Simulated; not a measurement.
Method: the program with r2SCAN-D4/def2-SVP. Neutral Ru(OH)2 is run as a singlet; this run does not try the triplet or quintet, which may lie lower for two-coordinate d6 Ru(II). No frequencies were computed at this level; a stability line speaks of the orbitals, not of the geometry.

Input:
```yaml
crystal:
  periodic: [false, false, false]
  atoms:
    - { symbol: Ru, position_ang: [0.107928, 0.283027, 0.065237] }
    - { symbol: O, position_ang: [1.428371, -0.567167, -0.832717] }
    - { symbol: H, position_ang: [1.413985, -0.696352, -1.793555] }
    - { symbol: O, position_ang: [-1.524542, 0.099945, 0.823084] }
    - { symbol: H, position_ang: [-1.653317, -0.246229, 1.720009] }
basis:
  gaussian: { orbitals: def2-svp }
hamiltonian:
  xc: r2scan
  dispersion: d4
relax:
  max_steps: 150
```

Output:

```
[...]
701 factors; their error is unknown
mean field evaluation 1: about -6694.0954 eV, gradient 6.4e1 eV
mean field evaluation 2: about -6653.8362 eV, gradient 1.5e2 eV
mean field evaluation 4: about -6700.5182 eV, gradient 2.8e1 eV
mean field evaluation 8: about -6702.4691 eV, gradient 7.7e-1 eV
mean field evaluation 16: about -6702.4526 eV, gradient 5.8e-3 eV
mean field evaluation 32: about -6694.7698 eV, gradient 3.0e1 eV
mean field -6702.45257475 eV, -246.3105890364 hartree, gradient 1.3e-5 eV, S^2 0.000000; 6 other end points of the search recorded, 0 dependent functions left out
reference -6702.45259120 eV, -246.3105896410 hartree; 17, 17 occupied and 52, 52 virtual orbitals, 701 factors
relax step   1: F+E_penalty+E_count = -6702.46871052 eV  Δ(F+E_penalty+E_count) = +0.000e0 eV  max|allowed force component| = 6.692e-1 eV/Å  Δτ_max = 0.0000 Å  (163 SCF iters, accepted)
these checks for a lower state are left out or cut short: starts, cluster_reference, orbital_swaps, neighbouring_geometries, increment
701 factors; their error is unknown
mean field evaluation 64: about -6702.3580 eV, gradient 1.9e-1 eV
mean field -6702.35891043 eV, -246.3071469362 hartree, gradient 3.3e-5 eV, S^2 0.000000; 0 other end points of the search recorded, 0 dependent functions left out
reference -6702.35892730 eV, -246.3071475561 hartree; 17, 17 occupied and 52, 52 virtual orbitals, 701 factors
relax step   2: F+E_penalty+E_count = -6702.37495275 eV  Δ(F+E_penalty+E_count) = +9.376e-2 eV  max|allowed force component| = 2.469e0 eV/Å  Δτ_max = 0.1980 Å  (44 SCF iters, rejected (line search))
these checks for a lower state are left out or cut short: starts, cluster_reference, orbital_swaps, neighbouring_geometries, increment
701 factors; their error is unknown
mean field -6702.58132546 eV, -246.3153205380 hartree, gradient 2.4e-5 eV, S^2 0.000000; 0 other end points of the search recorded, 0 dependent functions left out
reference -6702.58134206 eV, -246.3153211479 hartree; 17, 17 occupied and 52, 52 virtual orbitals, 701 factors
relax step   3: F+E_penalty+E_count = -6702.59738659 eV  Δ(F+E_penalty+E_count) = -1.287e-1 eV  max|allowed force component| = 1.099e0 eV/Å  Δτ_max = 0.0963 Å  (45 SCF iters, accepted)
these checks for a lower state are left out or cut short: starts, cluster_reference, orbital_swaps, neighbouring_geometries, increment
701 factors; their error is unknown
mean field -6702.66881650 eV, -246.3185357742 hartree, gradient 1.1e-5 eV, S^2 0.000000; 0 other end points of the search recorded, 0 dependent functions left out
reference -6702.66883305 eV, -246.3185363827 hartree; 17, 17 occupied and 52, 52 virtual orbitals, 701 factors
relax step   4: F+E_penalty+E_count = -6702.68488550 eV  Δ(F+E_penalty+E_count) = -8.750e-2 eV  max|allowed force component| = 6.912e-1 eV/Å  Δτ_max = 0.0877 Å  (45 SCF iters, accepted)
these checks for a lower state are left out or cut short: starts, cluster_reference, orbital_swaps, neighbouring_geometries, increment
701 factors; their error is unknown
mean field -6702.72384447 eV, -246.3205580150 hartree, gradient 1.2e-5 eV, S^2 0.000000; 0 other end points of the search recorded, 0 dependent functions left out
reference -6702.72386122 eV, -246.3205586303 hartree; 17, 17 occupied and 52, 52 virtual orbitals, 701 factors
relax step   5: F+E_penalty+E_count = -6702.73993849 eV  Δ(F+E_penalty+E_count) = -5.505e-2 eV  max|allowed force component| = 5.008e-1 eV/Å  Δτ_max = 0.0793 Å  (43 SCF iters, accepted)
these checks for a lower state are left out or cut short: starts, cluster_reference, orbital_swaps, neighbouring_geometries, increment
701 factors; their error is unknown
mean field evaluation 96: about -6702.8023 eV, gradient 3.2e-2 eV
mean field -6702.78202949 eV, -246.3226962749 hartree, gradient 1.2e-5 eV, S^2 0.000000; 0 other end points of the search recorded, 0 dependent functions left out
reference -6702.78204591 eV, -246.3226968784 hartree; 17, 17 occupied and 52, 52 virtual orbitals, 701 factors
relax step   6: F+E_penalty+E_count = -6702.79825122 eV  Δ(F+E_penalty+E_count) = -5.831e-2 eV  max|allowed force component| = 3.143e-1 eV/Å  Δτ_max = 0.1985 Å  (46 SCF iters, accepted)
these checks for a lower state are left out or cut short: starts, cluster_reference, orbital_swaps, neighbouring_geometries, increment
701 factors; their error is unknown
mean field -6702.78843823 eV, -246.3229317916 hartree, gradient 1.2e-5 eV, S^2 0.000000; 0 other end points of the search recorded, 0 dependent functions left out
reference -6702.78845461 eV, -246.3229323939 hartree; 17, 17 occupied and 52, 52 virtual orbitals, 701 factors
relax step   7: F+E_penalty+E_count = -6702.80452883 eV  Δ(F+E_penalty+E_count) = -6.278e-3 eV  max|allowed force component| = 2.603e-1 eV/Å  Δτ_max = 0.0804 Å  (40 SCF iters, accepted)
these checks for a lower state are left out or cut short: starts, cluster_reference, orbital_swaps, neighbouring_geometries, increment
701 factors; their error is unknown
mean field -6702.79379592 eV, -246.3231286833 hartree, gradient 2.6e-5 eV, S^2 0.000000; 0 other end points of the search recorded, 0 dependent functions left out
reference -6702.79381228 eV, -246.3231292844 hartree; 17, 17 occupied and 52, 52 virtual orbitals, 701 factors
relax step   8: F+E_penalty+E_count = -6702.80993393 eV  Δ(F+E_penalty+E_count) = -5.405e-3 eV  max|allowed force component| = 5.797e-2 eV/Å  Δτ_max = 0.0271 Å  (38 SCF iters, accepted)
these checks for a lower state are left out or cut short: starts, cluster_reference, orbital_swaps, neighbouring_geometries, increment
701 factors; their error is unknown
mean field -6702.79461267 eV, -246.3231586983 hartree, gradient 1.9e-5 eV, S^2 0.000000; 0 other end points of the search recorded, 0 dependent functions left out
reference -6702.79462896 eV, -246.3231592970 hartree; 17, 17 occupied and 52, 52 virtual orbitals, 701 factors
relax step   9: F+E_penalty+E_count = -6702.81074677 eV  Δ(F+E_penalty+E_count) = -8.128e-4 eV  max|allowed force component| = 7.626e-2 eV/Å  Δτ_max = 0.0151 Å  (40 SCF iters, accepted)
these checks for a lower state are left out or cut short: starts, cluster_reference, orbital_swaps, neighbouring_geometries, increment
701 factors; their error is unknown
mean field evaluation 128: about -6702.7956 eV, gradient 4.5e-5 eV
mean field -6702.79562546 eV, -246.3231959175 hartree, gradient 1.9e-5 eV, S^2 0.000000; 0 other end points of the search recorded, 0 dependent functions left out
reference -6702.79564166 eV, -246.3231965128 hartree; 17, 17 occupied and 52, 52 virtual orbitals, 701 factors
relax step  10: F+E_penalty+E_count = -6702.81175090 eV  Δ(F+E_penalty+E_count) = -1.004e-3 eV  max|allowed force component| = 8.142e-2 eV/Å  Δτ_max = 0.0260 Å  (39 SCF iters, accepted)
these checks for a lower state are left out or cut short: starts, cluster_reference, orbital_swaps, neighbouring_geometries, increment
701 factors; their error is unknown
mean field -6702.79713126 eV, -246.3232512546 hartree, gradient 2.6e-5 eV, S^2 0.000000; 0 other end points of the search recorded, 0 dependent functions left out
reference -6702.79714730 eV, -246.3232518443 hartree; 17, 17 occupied and 52, 52 virtual orbitals, 701 factors
relax step  11: F+E_penalty+E_count = -6702.81323580 eV  Δ(F+E_penalty+E_count) = -1.485e-3 eV  max|allowed force component| = 6.417e-2 eV/Å  Δτ_max = 0.0623 Å  (37 SCF iters, accepted)
these checks for a lower state are left out or cut short: starts, cluster_reference, orbital_swaps, neighbouring_geometries, increment
701 factors; their error is unknown
mean field -6702.79730601 eV, -246.3232576766 hartree, gradient 1.8e-5 eV, S^2 0.000000; 0 other end points of the search recorded, 0 dependent functions left out
reference -6702.79732206 eV, -246.3232582667 hartree; 17, 17 occupied and 52, 52 virtual orbitals, 701 factors
relax step  12: F+E_penalty+E_count = -6702.81340876 eV  Δ(F+E_penalty+E_count) = -1.730e-4 eV  max|allowed force component| = 2.221e-2 eV/Å  Δτ_max = 0.0030 Å  (40 SCF iters, accepted)
these checks for a lower state are left out or cut short: starts, cluster_reference, orbital_swaps, neighbouring_geometries, increment
701 factors; their error is unknown
mean field -6702.79750007 eV, -246.3232648082 hartree, gradient 1.8e-5 eV, S^2 0.000000; 0 other end points of the search recorded, 0 dependent functions left out
reference -6702.79751613 eV, -246.3232653983 hartree; 17, 17 occupied and 52, 52 virtual orbitals, 701 factors
relax step  13: F+E_penalty+E_count = -6702.81360247 eV  Δ(F+E_penalty+E_count) = -1.937e-4 eV  max|allowed force component| = 2.395e-2 eV/Å  Δτ_max = 0.0078 Å  (38 SCF iters, accepted)
these checks for a lower state are left out or cut short: starts, cluster_reference, orbital_swaps, neighbouring_geometries, increment
701 factors; their error is unknown
mean field evaluation 160: about -6702.7979 eV, gradient 1.9e-5 eV
mean field -6702.79793470 eV, -246.3232807805 hartree, gradient 1.9e-5 eV, S^2 0.000000; 0 other end points of the search recorded, 0 dependent functions left out
reference -6702.79795075 eV, -246.3232813704 hartree; 17, 17 occupied and 52, 52 virtual orbitals, 701 factors
relax step  14: F+E_penalty+E_count = -6702.81404187 eV  Δ(F+E_penalty+E_count) = -4.394e-4 eV  max|allowed force component| = 4.434e-3 eV/Å  Δτ_max = 0.0294 Å  (34 SCF iters, accepted)
these checks for a lower state are left out or cut short: starts, cluster_reference, orbital_swaps, neighbouring_geometries, increment
701 factors; their error is unknown
mean field -6702.62923167 eV, -246.3170810586 hartree, gradient 2.3e-5 eV, S^2 0.000000; 0 other end points of the search recorded, 0 dependent functions left out
reference -6702.62924762 eV, -246.3170816448 hartree; 17, 17 occupied and 52, 52 virtual orbitals, 701 factors
relax step  15: F+E_penalty+E_count = -6702.64527049 eV  Δ(F+E_penalty+E_count) = +1.688e-1 eV  max|allowed force component| = 2.175e0 eV/Å  Δτ_max = 0.1955 Å  (46 SCF iters, rejected (line search))
these checks for a lower state are left out or cut short: starts, cluster_reference, orbital_swaps, neighbouring_geometries, increment
701 factors; their error is unknown
mean field -6702.79790599 eV, -246.3232797254 hartree, gradient 1.4e-5 eV, S^2 0.000000; 0 other end points of the search recorded, 0 dependent functions left out
reference -6702.79792205 eV, -246.3232803158 hartree; 17, 17 occupied and 52, 52 virtual orbitals, 701 factors
relax step  16: F+E_penalty+E_count = -6702.81401793 eV  Δ(F+E_penalty+E_count) = +2.394e-5 eV  max|allowed force component| = 4.320e-2 eV/Å  Δτ_max = 0.0078 Å  (39 SCF iters, rejected (line search))
these checks for a lower state are left out or cut short: starts, cluster_reference, orbital_swaps, neighbouring_geometries, increment
701 factors; their error is unknown
mean field -6702.79796311 eV, -246.3232818245 hartree, gradient 1.5e-5 eV, S^2 0.000000; 0 other end points of the search recorded, 0 dependent functions left out
reference -6702.79797916 eV, -246.3232824145 hartree; 17, 17 occupied and 52, 52 virtual orbitals, 701 factors
relax step  17: F+E_penalty+E_count = -6702.81406984 eV  Δ(F+E_penalty+E_count) = -2.797e-5 eV  max|allowed force component| = 6.372e-3 eV/Å  Δτ_max = 0.0038 Å  (39 SCF iters, accepted)
these checks for a lower state are left out or cut short: starts, cluster_reference, orbital_swaps, neighbouring_geometries, increment
701 factors; their error is unknown
mean field -6702.79801300 eV, -246.3232836582 hartree, gradient 2.3e-5 eV, S^2 0.000000; 0 other end points of the search recorded, 0 dependent functions left out
reference -6702.79802908 eV, -246.3232842488 hartree; 17, 17 occupied and 52, 52 virtual orbitals, 701 factors
relax step  18: F+E_penalty+E_count = -6702.81412141 eV  Δ(F+E_penalty+E_count) = -5.158e-5 eV  max|allowed force component| = 1.307e-2 eV/Å  Δτ_max = 0.0156 Å  (38 SCF iters, accepted)
these checks for a lower state are left out or cut short: starts, cluster_reference, orbital_swaps, neighbouring_geometries, increment
701 factors; their error is unknown
mean field evaluation 192: about -6702.8160 eV, gradient 7.2e-1 eV
mean field -6702.79803242 eV, -246.3232843716 hartree, gradient 1.4e-5 eV, S^2 0.000000; 0 other end points of the search recorded, 0 dependent functions left out
reference -6702.79804848 eV, -246.3232849621 hartree; 17, 17 occupied and 52, 52 virtual orbitals, 701 factors
relax step  19: F+E_penalty+E_count = -6702.81414035 eV  Δ(F+E_penalty+E_count) = -1.894e-5 eV  max|allowed force component| = 4.757e-3 eV/Å  Δτ_max = 0.0064 Å  (39 SCF iters, accepted)
701 factors; their error is unknown
mean field evaluation 224: about -6697.3432 eV, gradient 2.6e1 eV
mean field evaluation 256: about -6702.4827 eV, gradient 4.7e0 eV
mean field -6702.79803242 eV, -246.3232843716 hartree, gradient 1.4e-5 eV, S^2 0.000000; 7 other end points of the search recorded, 0 dependent functions left out
reference -6702.79804848 eV, -246.3232849621 hartree; 17, 17 occupied and 52, 52 virtual orbitals, 701 factors
Total energy: -6702.81415641 eV, -246.3238769176 hartree
Atom 0 at     0.106790     0.279387     0.064700 Å, force    -0.000700    -0.001396    -0.000568 eV/Å
Atom 1 at     1.288668    -0.280524    -1.128539 Å, force    -0.004757    -0.002387     0.003059 eV/Å
Atom 2 at     1.641067    -0.980008    -1.699644 Å, force    -0.000520     0.004121     0.002162 eV/Å
Atom 3 at    -1.273533     0.181788     1.168936 Å, force     0.003338    -0.003932    -0.003376 eV/Å
Atom 4 at    -1.990566    -0.327419     1.576605 Å, force     0.002639     0.003594    -0.001278 eV/Å
Dipole moment:    -0.130318    -0.431927    -0.058420 e Å
```

Cost: around 80 core-seconds (rough).
